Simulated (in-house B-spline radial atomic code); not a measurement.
Orbital energies and mean radii along the 26-electron series, configuration [Ar] 3d8. The effective charge is n√(-2ε), a non-relativistic measure. Computed with an all-electron radial atomic-structure program (B-spline basis): Dirac-Hartree-Fock, average of the configuration, finite nuclei.

For ions that NIST doesn't list, the configuration is carried over from the isoelectronic series.

| ion | Z | energy of 2p3/2 (Eh) | mean radius of 2p3/2 (bohr) | energy of 2p1/2 (Eh) | mean radius of 2p1/2 (bohr) | energy of 3p1/2 (Eh) | mean radius of 3p1/2 (bohr) | energy of 2s1/2 (Eh) | mean radius of 2s1/2 (bohr) | effective charge of 2p3/2 |
| --- | --- | --- | --- | --- | --- | --- | --- | --- | --- | --- |
| Fm74+ | 100 | -971.3 | 0.050622 | -1188.1 | 0.039406 | -437.97 | 0.11747 | -1221.07 | 0.049285 | 88.15 |
| Md75+ | 101 | -994.09 | 0.050043 | -1222.45 | 0.038674 | -450.78 | 0.11555 | -1255.95 | 0.048465 | 89.178 |
| No76+ | 102 | -1017.16 | 0.049476 | -1257.67 | 0.037952 | -463.87 | 0.11366 | -1291.68 | 0.047657 | 90.207 |
| Lr77+ | 103 | ? | ? | ? | ? | ? | ? | ? | ? | ? |
| Rf78+ | 104 | -1064.16 | 0.048374 | -1330.81 | 0.036535 | -490.95 | 0.10998 | -1365.76 | 0.046075 | 92.267 |
| Db79+ | 105 | -1088.08 | 0.047838 | -1368.81 | 0.035838 | -504.96 | 0.10817 | -1404.2 | 0.045299 | 93.299 |
| Sg80+ | 106 | -1112.28 | 0.047313 | -1407.81 | 0.035149 | -519.3 | 0.1064 | -1443.62 | 0.044533 | 94.331 |
| Bh81+ | 107 | -1136.77 | 0.046798 | -1447.85 | 0.034467 | -533.98 | 0.10465 | -1484.05 | 0.043777 | 95.363 |
| Hs82+ | 108 | -1161.54 | 0.046292 | -1488.98 | 0.033791 | -549 | 0.10292 | -1525.55 | 0.043029 | 96.397 |
| Mt83+ | 109 | -1186.6 | 0.045796 | -1531.23 | 0.033123 | -564.39 | 0.10121 | -1568.03 | 0.042293 | 97.431 |
| Ds84+ | 110 | ? | ? | ? | ? | ? | ? | ? | ? | ? |
| Rg85+ | 111 | -1237.58 | 0.04483 | -1619.36 | 0.031803 | -596.32 | 0.097864 | -1656.52 | 0.040843 | 99.502 |
| Cn86+ | 112 | -1263.49 | 0.04436 | -1665.35 | 0.031151 | -612.89 | 0.096219 | -1702.55 | 0.04013 | 100.54 |
| Fl88+ | 114 | -1316.19 | 0.043444 | -1761.49 | 0.029862 | -647.31 | 0.092982 | -1798.46 | 0.038727 | 102.61 |
| Mc89+ | 115 | ? | ? | ? | ? | ? | ? | ? | ? | ? |
| Lv90+ | 116 | -1370.04 | 0.04256 | -1863.68 | 0.028589 | -683.59 | 0.089808 | -1899.9 | 0.037351 | 104.69 |
| Ts91+ | 117 | -1397.4 | 0.042129 | -1917.26 | 0.027958 | -702.48 | 0.088242 | -1952.83 | 0.036674 | 105.73 |
| Og92+ | 118 | -1425.05 | 0.041706 | -1972.62 | 0.02733 | -721.9 | 0.08669 | -2007.33 | 0.036002 | 106.77 |

**Question.** Fill in the row of Lr77+.

**Answer.** energy of 2p3/2 (Eh): -1040.52; mean radius of 2p3/2 (bohr): 0.048919; energy of 2p1/2 (Eh): -1293.78; mean radius of 2p1/2 (bohr): 0.03724; energy of 3p1/2 (Eh): -477.25; mean radius of 3p1/2 (bohr): 0.1118; energy of 2s1/2 (Eh): -1328.25; mean radius of 2s1/2 (bohr): 0.046861; effective charge of 2p3/2: 91.237.

**Question.** Fill in the row of Ds84+.

**Answer.** energy of 2p3/2 (Eh): -1211.95; mean radius of 2p3/2 (bohr): 0.045309; energy of 2p1/2 (Eh): -1574.67; mean radius of 2p1/2 (bohr): 0.03246; energy of 3p1/2 (Eh): -580.16; mean radius of 3p1/2 (bohr): 0.099528; energy of 2s1/2 (Eh): -1611.66; mean radius of 2s1/2 (bohr): 0.041564; effective charge of 2p3/2: 98.466.

**Question.** Fill in the row of Mc89+.

**Answer.** energy of 2p3/2 (Eh): -1342.97; mean radius of 2p3/2 (bohr): 0.042998; energy of 2p1/2 (Eh): -1811.79; mean radius of 2p1/2 (bohr): 0.029223; energy of 3p1/2 (Eh): -665.21; mean radius of 3p1/2 (bohr): 0.091387; energy of 2s1/2 (Eh): -1848.5; mean radius of 2s1/2 (bohr): 0.038035; effective charge of 2p3/2: 103.65.

**Question.** How does the screening of 2p3/2 change?

**Answer.** Z less the effective charge goes from 11.85 at Z = 100 to 11.23 at Z = 118.

Time and hardware: 18 timed runs behind this took 0.39 to 0.84 s of wall time each (median 0.52 s), on one thread (processor not recorded).
